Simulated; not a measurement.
The gradient vanishes at this geometry of disiloxane.

```xyz
9

Si     1.5962    -0.0373     0.0000
O      0.0000    -0.5888     0.0000
Si    -1.5962    -0.0374     0.0000
H      3.0649     0.4256     0.0000
H      2.0079    -1.4891     0.0000
H      1.1216     1.3956     0.0000
H     -3.0649     0.4254     0.0000
H     -2.0078    -1.4893     0.0000
H     -1.1218     1.3955     0.0000
```
Charge 0, spin multiplicity 1.

Minimum or saddle, according to PBE0/def2-TZVP, restricted?

Saddle of order 3, 1285i, 1116i, 212i cm⁻¹. Vibrational wavenumbers (cm⁻¹): 1285i, 1116i, 212i, 153, 203, 532, 736, 873, 873, 880, 892, 1158 (the lowest ones). The lowest imaginary mode moves mainly the six hydrogens, out of the molecular plane. Stepping along it and relaxing lowers the energy by 572.1 kJ/mol: the bonds are kept (that point against this one: O–Si 1.63 against 1.69 Å; H–Si 1.48/1.49 against 1.51/1.54 Å; sorted bond angles differing by up to 68°), and the point group is then Cs (minimum).  The drop is so large because both silicon atoms are planar four-coordinate at the saddle and become tetrahedral on relaxing.
